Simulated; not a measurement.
Consider the isomerisation: `C/N=[C]1/[SiH2][GaH]1` → `N=C=[CH][GaH][SiH3]`.

Calculated with an electronic-structure code (gas phase, PBE0-D4/def2-TZVP geometries, no zero-point term in ΔE). CCSD(T)/CBS is the MP2 limit (def2-TZVPP, def2-QZVPP) plus CCSD(T) − MP2 in def2-TZVPP, frozen cores. Functionals use def2-TZVPP. For Ga outer-core shells are correlated without core-valence functions, which leaves a few kJ/mol of doubt a bond. Scalar relativity is left out up to krypton. One conformer a species, not always the lowest.

| level | ΔE (kJ/mol) |
| --- | --- |
| BLYP-D4 | -130.6 |
| HF/CBS(def2) | -186.2 |

What does CCSD(T)/CBS give? (Best estimate.)

Computed: -134.9 kJ/mol. The listed levels differ from it by 4.3, -51.3 kJ/mol.

Largest T1 diagnostic among the species: 0.018.

From BLYP to BHLYP (50 % exact exchange), in def2-TZVPP and without D4, ΔE moves by −21.0 kJ/mol. In def2-TZVPP, CCSD(T) changes the Hartree–Fock value by +49.1 kJ/mol (the triples alone add +9.1 kJ/mol) and MP2 changes it by +46.1 kJ/mol.

CCSD(T)/CBS has its own doubt, a few kJ/mol and more with outer-core shells, so smaller differences from it don't rank the levels.

Wall times of runs on species here (11 atoms): BLYP-D4/def2-TZVPP single point (2 runs), 0.95 to 2.4 s each; PBE0-D4/def2-TZVP vibrational analysis (2 runs), 75 s to 3.5 min each. They ran on 4 threads of AMD EPYC 7B13 or AMD EPYC 9R45. The hosts were shared with other jobs. The program was a development build.
